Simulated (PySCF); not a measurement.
## How good is the calculation?

Molfile (atoms numbered from 1):
```
C11H9N
     RDKit          3D

 21 22  0  0  0  0  0  0  0  0999 V2000
    3.4250   -0.5070   -0.1169 C   0  0  0  0  0  0  0  0  0  0  0  0
    2.9066    0.5889    0.5515 C   0  0  0  0  0  0  0  0  0  0  0  0
    1.5406    0.7971    0.6014 C   0  0  0  0  0  0  0  0  0  0  0  0
    0.6642   -0.0920   -0.0193 C   0  0  0  0  0  0  0  0  0  0  0  0
   -0.7969    0.0785    0.0010 C   0  0  0  0  0  0  0  0  0  0  0  0
   -1.4377    1.1417    0.6435 C   0  0  0  0  0  0  0  0  0  0  0  0
   -2.8182    1.2188    0.6093 C   0  0  0  0  0  0  0  0  0  0  0  0
   -3.5332    0.2398   -0.0616 C   0  0  0  0  0  0  0  0  0  0  0  0
   -2.8122   -0.7772   -0.6696 C   0  0  0  0  0  0  0  0  0  0  0  0
   -1.4990   -0.8572   -0.6411 N   0  0  0  0  0  0  0  0  0  0  0  0
    1.2006   -1.1932   -0.6898 C   0  0  0  0  0  0  0  0  0  0  0  0
    2.5649   -1.3982   -0.7380 C   0  0  0  0  0  0  0  0  0  0  0  0
    4.4930   -0.6644   -0.1529 H   0  0  0  0  0  0  0  0  0  0  0  0
    3.5719    1.2876    1.0380 H   0  0  0  0  0  0  0  0  0  0  0  0
    1.1694    1.6612    1.1305 H   0  0  0  0  0  0  0  0  0  0  0  0
   -0.8747    1.8997    1.1631 H   0  0  0  0  0  0  0  0  0  0  0  0
   -3.3303    2.0340    1.1009 H   0  0  0  0  0  0  0  0  0  0  0  0
   -4.6105    0.2643   -0.1116 H   0  0  0  0  0  0  0  0  0  0  0  0
   -3.3140   -1.5713   -1.2091 H   0  0  0  0  0  0  0  0  0  0  0  0
    0.5196   -1.8788   -1.1684 H   0  0  0  0  0  0  0  0  0  0  0  0
    2.9621   -2.2555   -1.2616 H   0  0  0  0  0  0  0  0  0  0  0  0
  1  2  2  0
  2  3  1  0
  3  4  2  0
  4  5  1  0
  5  6  2  0
  6  7  1  0
  7  8  2  0
  8  9  1  0
  9 10  2  0
  4 11  1  0
 11 12  2  0
 12  1  1  0
 10  5  1  0
  1 13  1  0
  2 14  1  0
  3 15  1  0
  6 16  1  0
  7 17  1  0
  8 18  1  0
  9 19  1  0
 11 20  1  0
 12 21  1  0
M  END
```

[PySCF 2.14.0 with density-fitted response routines: coordinates at the GFN2-xTB level; σ from GIAO-PBE0/pcSseg-1; no solvent; averaged over atoms made equivalent by symmetry, fast rotation or ring inversion; relativity neglected; one conformer]

Reference values: estimated from measurements, as parent shift plus tabulated substituent increment (solution, not stated per compound (mostly CDCl3 or CCl4); Pretsch, Buehlmann, Badertscher, Structure Determination of Organic Compounds, 4th ed. (2009)).
| atoms | quantity | reference | computed | computed, scaled |
| --- | --- | --- | --- | --- |
| C5 | δ ¹³C | 157.5 | 159.8 | 153.5 |
| C9 | δ ¹³C | 150.0 | 155.4 | 149.2 |
| C7 | δ ¹³C | 136.7 | 142.8 | 137.0 |
| C2/C12 | δ ¹³C | 129.0 | 134.1 | 128.5 |
| C3/C11 | δ ¹³C | 127.1 | 131.7 | 126.2 |
| C1 | δ ¹³C | 127.1 | 135.6 | 130.0 |
| C6 | δ ¹³C | 122.1 | 122.1 | 116.8 |
| C8 | δ ¹³C | 120.5 | 126.9 | 121.5 |
| H19 | δ ¹H | 8.66 | 9.03 | 8.61 |
| H15/H20 | δ ¹H | 8.07 | 8.99 | 8.57 |
| H16 | δ ¹H | 7.67 | 8.17 | 7.79 |
| H17 | δ ¹H | 7.64 | 8.02 | 7.65 |
| H14/H21 | δ ¹H | 7.43 | 7.77 | 7.42 |
| H13 | δ ¹H | 7.36 | 7.66 | 7.31 |
| H18 | δ ¹H | 7.16 | 7.30 | 6.97 |

Computed shifts are σ(ref) − σ with the named reference compound (TMS for H and C) calculated as an isolated molecule at the same level. The measured values may be among those fitted. Shieldings were converted by linear fits to measured shifts (mostly CDCl3, TMS scale, for H and C): ¹³C (scatter 2.1 ppm rms, 2.3 ppm with the 13 outliers that the fit left out); ¹H (scatter 0.17 ppm rms, 0.18 ppm with the 4 outliers that the fit left out). A few per cent of atoms miss by over 2 rms, more outside the fitted compound classes.

Question: How far are the unscaled ¹³C shifts from the references?

Answer: Mean signed difference +4.80 ppm, mean absolute 4.80 ppm over 8 comparisons; the largest is +8.5 ppm at C1 (aromatic CH).

Question: How far are the unscaled ¹H shifts from the references?

Answer: Mean signed difference +0.42 ppm, mean absolute 0.42 ppm over 7 comparisons; the largest is +0.92 ppm at H15/H20 (hydrogen on an aromatic CH).

Cost: the PBE0/pcSseg-1 NMR shielding run behind this (21 atoms in its input) needed 46 s (wall time) on one thread (processor not recorded).
